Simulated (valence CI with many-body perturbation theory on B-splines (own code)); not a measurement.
Lr31+: E2, M1 decay

Computed by valence CI with perturbative core correlation (CI+MBPT): four valence electrons over a frozen Dirac-Fock core [Xe] 4f14, radial functions for each j: 7 s, 7 p, 8 d, 6 f, 4 g, 1 h, with the one-electron correlation potential Σ1 (screened to all orders), the two-electron term Σ2, the three-electron term Σ3, Breit, model QED; selected single and double excitations, second order for the rest, scaled by the run's own slope (own B-spline code, finite nucleus).

The last digits are not significant, and no measured levels were compared; by estimate large intervals hold to a few tenths of a per cent, small ones and those within an open d or f shell to about a per cent. The list stops below the first excitations out of the core.

Lines 51 to 100 of 114 in falling wavelength, among levels below 860470 cm⁻¹, chosen from the decays that carry over 1 % of a level's rate. Wavelengths and rates use the calculated energies. Electric multipoles are in the length gauge, E1 and E2 with the static RPA response of the core. Weak lines are less certain than strong ones. Lines between different terms over intervals too small for the method are left out, as are lines whose strength nearly cancels. The highest levels of a list are the least certain.

Levels are named by their leading jj configuration (3d3/2^4 stands for four electrons in 3d with j = 3/2), which in mixed levels can hold well under half, so a name can repeat and another be missing. Letters in brackets count levels of one name in rising energy.

| λ vac (Å) | Upper | Lower | Type | A (s⁻¹) | Branch % |
| --- | --- | --- | --- | --- | --- |
| 536.2 | (5d3/2 5d5/2^3) J=3 [a] | (5d3/2^2 5d5/2^2) J=3 [a] | M1 | 9.02e+04 | 34.4 |
| 535.2 | (5d3/2 5d5/2^3) J=4 [a] | (5d3/2^2 5d5/2^2) J=4 [a] | M1 | 1.64e+05 | 69.8 |
| 534.5 | (5d3/2 5d5/2^3) J=4 [b] | (5d3/2^2 5d5/2^2) J=4 [c] | M1 | 3.83e+04 | 26.3 |
| 534.3 | (5d3/2^2 5d5/2^2) J=6 | (5d3/2^3 5d5/2) J=4 | E2 | 6.73e+01 | 93.6 |
| 532.4 | (5d3/2^2 5d5/2^2) J=2 [b] | (5d3/2^3 5d5/2) J=3 | M1 | 6.47e+02 | 1.9 |
| 528.2 | (5d3/2^2 5d5/2^2) J=3 [b] | (5d3/2^3 5d5/2) J=2 | M1 | 2.09e+03 | 2.9 |
| 525.2 | (5d5/2^4) J=2 | (5d3/2 5d5/2^3) J=3 [b] | M1 | 2.34e+04 | 6.9 |
| 523.5 | (5d3/2 5d5/2^3) J=3 [b] | (5d3/2^2 5d5/2^2) J=2 [b] | M1 | 2.69e+04 | 17.3 |
| 522.1 | (5d3/2 5d5/2^3) J=2 [a] | (5d3/2^2 5d5/2^2) J=3 [b] | M1 | 6.10e+04 | 29.7 |
| 521.9 | (5d5/2^4) J=4 | (5d3/2 5d5/2^3) J=5 | M1 | 4.01e+04 | 12.1 |
| 521.8 | (5d3/2 5d5/2^3) J=5 | (5d3/2^2 5d5/2^2) J=5 | M1 | 3.52e+04 | 26.9 |
| 518.9 | (5d3/2 5d5/2^3) J=1 [b] | (5d3/2^2 5d5/2^2) J=2 [c] | M1 | 5.49e+04 | 29.7 |
| 518.1 | (5d3/2 5d5/2^3) J=3 [b] | (5d3/2^2 5d5/2^2) J=4 [b] | M1 | 2.04e+04 | 13.1 |
| 515.0 | (5d3/2^2 5d5/2^2) J=3 [b] | (5d3/2^3 5d5/2) J=4 | M1 | 5.49e+04 | 75.1 |
| 514.8 | (5d3/2 5d5/2^3) J=3 [c] | (5d3/2^2 5d5/2^2) J=2 [c] | M1 | 4.03e+04 | 30.5 |
| 514.2 | (5d3/2 5d5/2^3) J=6 | (5d3/2^2 5d5/2^2) J=5 | M1 | 5.96e+04 | 54.3 |
| 513.2 | (5d3/2^2 5d5/2^2) J=2 [b] | (5d3/2^3 5d5/2) J=2 | M1 | 2.89e+04 | 82.8 |
| 511.8 | (5d5/2^4) J=2 | (5d3/2 5d5/2^3) J=2 [a] | M1 | 8.75e+04 | 25.9 |
| 508.8 | (5d3/2 5d5/2^3) J=3 [b] | (5d3/2^2 5d5/2^2) J=3 [b] | M1 | 5.95e+04 | 38.4 |
| 507.4 | (5d3/2 5d5/2^3) J=3 [a] | (5d3/2^2 5d5/2^2) J=2 [a] | M1 | 1.50e+05 | 57.1 |
| 505.9 | (5d3/2^2 5d5/2^2) J=4 [b] | (5d3/2^3 5d5/2) J=4 | M1 | 5.51e+02 | 2.3 |
| 503.1 | (5d3/2 5d5/2^3) J=2 [a] | (5d3/2^2 5d5/2^2) J=1 | M1 | 2.33e+04 | 11.3 |
| 500.2 | (5d3/2^3 5d5/2) J=2 | (5d3/2^4) J=0 | E2 | 3.42e+02 | 39.8 |
| 492.2 | (5d3/2 5d5/2^3) J=2 [b] | (5d3/2^2 5d5/2^2) J=2 [c] | M1 | 6.26e+04 | 46.8 |
| 488.4 | (5d3/2 5d5/2^3) J=5 | (5d3/2^2 5d5/2^2) J=4 [a] | M1 | 2.17e+04 | 16.6 |
| 481.5 | (5d5/2^4) J=4 | (5d3/2 5d5/2^3) J=3 [a] | M1 | 1.03e+05 | 31.2 |
| 481.1 | (5d3/2 5d5/2^3) J=1 [a] | (5d3/2^2 5d5/2^2) J=0 [a] | M1 | 1.17e+05 | 36.2 |
| 480.9 | (5d3/2 5d5/2^3) J=1 [a] | (5d3/2^2 5d5/2^2) J=2 [a] | M1 | 1.31e+05 | 40.5 |
| 477.3 | (5d5/2^4) J=4 | (5d3/2 5d5/2^3) J=4 [a] | M1 | 1.64e+05 | 49.5 |
| 467.1 | (5d5/2^4) J=0 | (5d3/2 5d5/2^3) J=1 [b] | M1 | 2.78e+05 | 68.3 |
| 463.9 | (5d3/2^2 5d5/2^2) J=2 [c] | (5d3/2^3 5d5/2) J=3 | M1 | 9.67e+04 | 73.2 |
| 462.4 | (5d5/2^4) J=2 | (5d3/2 5d5/2^3) J=1 [a] | M1 | 1.18e+05 | 35.0 |
| 458.2 | (5d3/2 5d5/2^3) J=2 [a] | (5d3/2^2 5d5/2^2) J=3 [a] | M1 | 5.35e+04 | 26.1 |
| 456.5 | (5d3/2 5d5/2^3) J=0 | (5d3/2^2 5d5/2^2) J=1 | M1 | 1.20e+05 | 98.5 |
| 453.7 | (5d3/2 5d5/2^3) J=1 [b] | (5d3/2^2 5d5/2^2) J=2 [b] | M1 | 4.00e+03 | 2.2 |
| 449.3 | (5d3/2^2 5d5/2^2) J=2 [c] | (5d3/2^3 5d5/2) J=2 | M1 | 3.34e+04 | 25.3 |
| 447.9 | (5d3/2 5d5/2^3) J=3 [b] | (5d3/2^2 5d5/2^2) J=3 [a] | M1 | 1.63e+04 | 10.5 |
| 446.5 | (5d3/2 5d5/2^3) J=3 [c] | (5d3/2^2 5d5/2^2) J=4 [b] | M1 | 6.51e+03 | 4.9 |
| 443.7 | (5d3/2 5d5/2^3) J=3 [b] | (5d3/2^2 5d5/2^2) J=4 [a] | M1 | 1.83e+04 | 11.8 |
| 442.9 | (5d3/2^2 5d5/2^2) J=4 [c] | (5d3/2^3 5d5/2) J=3 | M1 | 3.47e+04 | 95.5 |
| 440.2 | (5d5/2^4) J=2 | (5d3/2 5d5/2^3) J=3 [a] | M1 | 8.57e+04 | 25.4 |
| 436.7 | (5d3/2^2 5d5/2^2) J=2 [b] | (5d3/2^3 5d5/2) J=1 | M1 | 4.20e+03 | 12.0 |
| 433.7 | (5d3/2 5d5/2^3) J=4 [b] | (5d3/2^2 5d5/2^2) J=3 [b] | M1 | 4.01e+04 | 27.6 |
| 433.1 | (5d3/2 5d5/2^3) J=2 [b] | (5d3/2^2 5d5/2^2) J=2 [b] | M1 | 3.86e+03 | 2.9 |
| 428.8 | (5d3/2 5d5/2^3) J=1 [b] | (5d3/2^2 5d5/2^2) J=1 | M1 | 2.88e+04 | 15.6 |
| 427.7 | (5d3/2 5d5/2^3) J=3 [b] | (5d3/2^2 5d5/2^2) J=2 [a] | M1 | 3.60e+03 | 2.3 |
| 423.0 | (5d3/2 5d5/2^3) J=2 [b] | (5d3/2^2 5d5/2^2) J=3 [b] | M1 | 1.16e+04 | 8.7 |
| 410.4 | (5d3/2 5d5/2^3) J=2 [b] | (5d3/2^2 5d5/2^2) J=1 | M1 | 2.62e+04 | 19.6 |
| 406.0 | (5d3/2 5d5/2^3) J=4 [b] | (5d3/2^2 5d5/2^2) J=5 | M1 | 4.85e+04 | 33.3 |
| 395.7 | (5d3/2^2 5d5/2^2) J=2 [d] | (5d3/2^3 5d5/2) J=3 | M1 | 1.84e+03 | 20.3 |

Time and hardware: the calculation behind this needed 2.5 min of wall time on one thread of Intel Xeon at 2.3 GHz. The host was shared with other jobs.
